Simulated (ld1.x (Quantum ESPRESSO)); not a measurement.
**Logarithmic derivatives: La, PAW**

```json
{"Element": "La", "Generator": "ld1.x (Quantum ESPRESSO) 7.5", "Type": "PAW", "Functional": "LDA (PZ)", "Relativity": "fully relativistic", "Frozen core": "[Kr] 4d10", "Valence charge": "11", "Reference configuration": "4f0 5s2 5p6 5d1 6s2 6p0", "Partial waves": "5s (bound): rcut 2.35, rcutus 3.15 bohr; 6s (bound): rcut 2.35, rcutus 3.15 bohr; 5p (bound): rcut 3.15, rcutus 4.78 bohr; 6p (bound, empty): rcut 3.15, rcutus 4.78 bohr; 5d (bound): rcut 2.30, rcutus 3.00 bohr; 5d channel at 1.1 Ry: rcut 2.30, rcutus 3.00 bohr; 4f (bound, empty): rcut 1.60, rcutus 2.00 bohr; 4f channel at 0.2 Ry: rcut 1.60, rcutus 2.00 bohr", "Local potential": "all-electron potential smoothed inside 1.95 bohr (lloc = -2)", "Core correction": "a·sin(br)/r model core, default radius (ld1.x builds one for every PAW set, though the input has nlcc=.false.)", "Augmentation charge": "BESSEL, radius 1.15 bohr"}
```

Open shells are filled in proportion to 2j + 1 (rel_dist='average').

The phase is arctan(r·u′/u) with u = r·R(r), unwrapped; energies in Ry, scanned from -5 to 5 Ry. A pole is an energy at which the radial function vanishes at the test radius. The pseudo phase is shifted by a multiple of π to meet the all-electron one at the reference energy, and phase errors are pseudo minus all-electron; the curves can meet again beyond the range given. Levels narrower than the energy grid can be missing from the lists of poles.

Q: For each channel, where are the poles, and over which energies does the pseudopotential scatter like the atom?

A:

```csv
channel,radius (bohr),reference energy (Ry),"poles, all-electron","poles, pseudo",unbroken range about the reference energy with phases within 0.05 rad,phase error 1 Ry above the reference energy (rad)
s,5.21,-0.28,"0.01, 2.10","0.01, 2.17, 3.88",below 0.8,+0.018
p1/2,5.21,-0.11,"0.40, 2.60","0.38, 2.11, 4.65",below 0.8,-0.082
d3/2,5.21,-0.24,"-0.18, 1.30, 3.75","-0.18, 1.30, 3.87",below 2.3,+0.000
d5/2,5.21,-0.23,"-0.16, 1.32, 3.79","-0.16, 1.32, 3.89",below 2.3,+0.000
f5/2,5.21,-0.35,"1.01, 2.77","1.01, 2.78",below 3.8,+0.000
```

The ghost test of this file was not conclusive.

Phases in the d3/2 channel:

| E (Ry) | all-electron | pseudo |
| --- | --- | --- |
| -5.00 | 1.484 | 1.484 |
| -4.74 | 1.482 | 1.482 |
| -4.48 | 1.479 | 1.479 |
| -4.22 | 1.476 | 1.476 |
| -3.96 | 1.473 | 1.473 |
| -3.70 | 1.470 | 1.470 |
| -3.44 | 1.466 | 1.466 |
| -3.18 | 1.462 | 1.462 |
| -2.92 | 1.457 | 1.457 |
| -2.66 | 1.451 | 1.451 |
| -2.40 | 1.445 | 1.445 |
| -2.14 | 1.437 | 1.437 |
| -1.88 | 1.427 | 1.427 |
| -1.62 | 1.415 | 1.415 |
| -1.36 | 1.400 | 1.400 |
| -1.10 | 1.378 | 1.378 |
| -0.84 | 1.344 | 1.344 |
| -0.58 | 1.274 | 1.274 |
| -0.32 | 0.699 | 0.699 |
| -0.06 | -1.752 | -1.752 |
| 0.20 | -2.014 | -2.014 |
| 0.46 | -3.099 | -3.097 |
| 0.72 | -4.369 | -4.369 |
| 0.98 | -4.601 | -4.601 |
| 1.24 | -4.695 | -4.695 |
| 1.50 | -4.761 | -4.761 |
| 1.76 | -4.829 | -4.828 |
| 2.02 | -4.942 | -4.938 |
| 2.28 | -5.348 | -5.310 |
| 2.54 | -7.239 | -7.165 |
| 2.80 | -7.644 | -7.625 |
| 3.06 | -7.748 | -7.737 |
| 3.32 | -7.800 | -7.791 |
| 3.58 | -7.835 | -7.825 |
| 3.84 | -7.863 | -7.852 |
| 4.10 | -7.890 | -7.875 |
| 4.36 | -7.920 | -7.898 |
| 4.62 | -7.963 | -7.925 |
| 4.88 | -8.041 | -7.962 |

The calculation behind this took 2.8 s of wall time on one thread (processor not recorded).
